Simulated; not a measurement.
Results of a calculation; reference values are marked as such.
All-electron atom: neutral molybdenum in [Kr] 4d4 5s1 5p1 (not the ground configuration).

Level of theory: scalar-relativistic Kohn-Sham, SCAN, spin-polarised, spherical densities, finite nucleus; open shells are filled with parallel spins first (spin-orbit coupling, left out, can overturn this in heavy ions); meta-GGA in the generalised Kohn-Sham scheme; Fermi nuclear charge, rms radius 4.4091 fm (a radial shooting solver on a logarithmic mesh with Libxc functionals).

Energy parts (eV):
part                       energy
total                 -110193.010
kinetic                113621.037
electron-nucleus      -265401.937
Hartree                 44969.588
exchange-correlation    -3381.698

Orbitals (lengths in bohr, moments of r in powers of bohr):
orbital  occ.  eigenvalue (eV)   <1/r>      <r>
1s up       1        -19869.34   43.54  0.03517
1s down     1        -19869.31   43.54  0.03517
2s up       1        -2823.099   9.821   0.1536
2s down     1        -2822.563   9.822   0.1536
2p up       3        -2521.007   9.531   0.1340
2p down     3        -2520.583   9.532   0.1340
3s up       1        -489.2583   3.377   0.4277
3s down     1        -489.0088   3.375   0.4278
3p up       3        -389.2843   3.206   0.4299
3p down     3        -388.9717   3.205   0.4299
3d up       5        -227.5888   2.968   0.4153
3d down     5        -227.0439   2.967   0.4152
4s up       1         -71.2995   1.221    1.110
4s down     1         -68.2441   1.233    1.103
4p up       3         -44.6179   1.084    1.235
4p down     3         -41.1974   1.099    1.221
4d up       4          -8.0129  0.7375    1.827
5s up       1          -6.6088  0.3965    3.243
5p up       1          -2.5140  0.2929    4.351

The highest occupied level is 5p up at -2.514 eV. The electron density at the nucleus is 9.263e+04 e/bohr^3 (large components only). Spin moment in Bohr magnetons: 6. The density falls to 0.001 e/bohr^3 at r = 4.98 bohr. Summed over all electrons, <r^2> = 67.29 bohr^2, which gives a Langevin (diamagnetic) susceptibility term of -53.3 x 10^-6 cm^3/mol. The spin density at the nucleus is 10.48 e/bohr^3 (1s 0.01, 2s -0.87, 3s 0.98, 4s -3.29, 5s 13.65).

Empty levels of this run are not shown, since the potential may be unsettled where no density lies.

Timing: the run behind this took 0.2 s of wall time on one thread (processor not recorded).
